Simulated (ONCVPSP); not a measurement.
## PBE ONCV dataset for Np, scalar-relativistic all-electron reference.

Input for ONCVPSP 4.0.1:

```
# ATOM AND REFERENCE CONFIGURATION
# atsym  z   nc   nv     iexc    psfile
  Np 93.00   13    5        4      upf
#
#   n    l    f
    1    0    2.00
    2    0    2.00
    2    1    6.00
    3    0    2.00
    3    1    6.00
    3    2   10.00
    4    0    2.00
    4    1    6.00
    4    2   10.00
    4    3   14.00
    5    0    2.00
    5    1    6.00
    5    2   10.00
    5    3    4.00
    6    0    2.00
    6    1    6.00
    6    2    1.00
    7    0    1.50
#
# PSEUDOPOTENTIAL AND OPTIMIZATION
# lmax
    3
#
#   l,   rc,      ep,       ncon, nbas, qcut
    0    1.85    0.00    4    9    6.20
    1    2.10    0.00    3    6    4.10
    2    3.05    0.00    4    8    2.70
    3    1.35    0.00    4    7    9.40
#
# LOCAL POTENTIAL
# lloc, lpopt,  rc(5),   dvloc0
    4    5    1.00    2.00
#
# VANDERBILT-KLEINMAN-BYLANDER PROJECTORs
# l, nproj, debl
    0    2    1.40
    1    1    2.70
    2    2    2.80
    3    2    2.90
#
# MODEL CORE CHARGE
# icmod, fcfact, rcfact
    2    0.30    0.70
#
# LOG DERIVATIVE ANALYSIS
# epsh1, epsh2, depsh
   -3.00    5.00    0.02
#
# OUTPUT GRID
# rlmax, drl
    6.00    0.01
#
# TEST CONFIGURATIONS
# ncnf
    4
# nvcnf
#   n    l    f
    5
    5    3    4.00
    6    0    2.00
    6    1    6.00
    6    2    1.00
    7    0    2.00
#
    5
    5    3    4.00
    6    0    2.00
    6    1    6.00
    6    2    1.00
    7    0    1.00
#
    5
    5    3    4.00
    6    0    2.00
    6    1    6.00
    6    2    1.00
    7    0    0.00
#
    6
    5    3    4.00
    6    0    2.00
    6    1    6.00
    6    2    1.00
    7    0    0.00
    7    1    1.00
#
```

Command:

```bash
oncvpsp.x < Np.dat > Np.out
```

Resulting log (shortened: citation, most of the input echo, consistency checks and plot data are left out):

```
ONCVPSP  (Optimized Norm-Conservinng Vanderbilt PSeudopotential)
scalar-relativistic version 4.0.1

#   n    l    f        energy (Ha)
    1    0    2.00    -4.3817394E+03
    2    0    2.00    -8.2278046E+02
    2    1    6.00    -6.8040423E+02
    3    0    2.00    -2.0859330E+02
    3    1    6.00    -1.6920221E+02
    3    2   10.00    -1.3574396E+02
    4    0    2.00    -5.3620783E+01
    4    1    6.00    -4.0767706E+01
    4    2   10.00    -2.8073832E+01
    4    3   14.00    -1.4690737E+01
    5    0    2.00    -1.2088295E+01
    5    1    6.00    -8.0959677E+00
    5    2   10.00    -3.9541094E+00
    5    3    4.00    -2.6494140E-01
    6    0    2.00    -1.9443064E+00
    6    1    6.00    -9.9025218E-01
    6    2    1.00    -1.8252592E-01
    7    0    1.50    -2.4968621E-01

Reference configufation results
  iterations    26
  all-electron total energy (Ha)   -2.87672230D+04

Begin loop to  construct optimized pseudo wave functions
and semi-local pseudopoentials for all angular momenta

Calculating optimized projector #   1

 for l=   0

    Fraction of norm inside rc  0.831842
    Optimizing pswf for qcut=   6.19 a_B^-1,  ecut=  19.19 Ha
    Residual kinetic energy error=  1.26D-05 Ha
 ERROR pspot:  first pseudo wave function has node,          program will stop
 ERROR pspot: try changing psp parameters for this l
```

The run stopped because the optimised pseudo-wave of the first projector has a node, so the radial equation cannot be inverted for a potential.

The run took about 0.24 s on one core of a shared server CPU.
